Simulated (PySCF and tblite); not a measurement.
Results of a calculation; reference values are marked as such.
System: C5H4OS, numbered as in [O:1]=[CH:2][c:3]1[cH:4][cH:5][s:6][cH:7]1.

Motion: rotation about the C3–C2 bond (torsion C4–C3–C2–O1 from 180° to 360°, rising). GFN2-xTB gives an electronic barrier of 6.6 kcal/mol and a reaction energy of 0.3 kcal/mol.

Q: What does PBE0/pcSseg-1 + D3(BJ) give on GFN2-xTB geometries?

A: A barrier of 9.2 kcal/mol, 2.7 above the tight-binding barrier (from unrounded values), a reaction energy of -0.8 kcal/mol and, with GFN2-xTB thermal terms, ΔG‡(298 K) = 9.2 kcal/mol and k = 2.4×10⁶ s⁻¹ (2 equivalent paths).

Programs: tblite and PySCF.

Run time: the run behind this (11 atoms in its input) needed 41 s of wall time on one thread of Intel Xeon 6975P-C, with a peak memory of 0.72 GiB. The host was shared with other jobs.
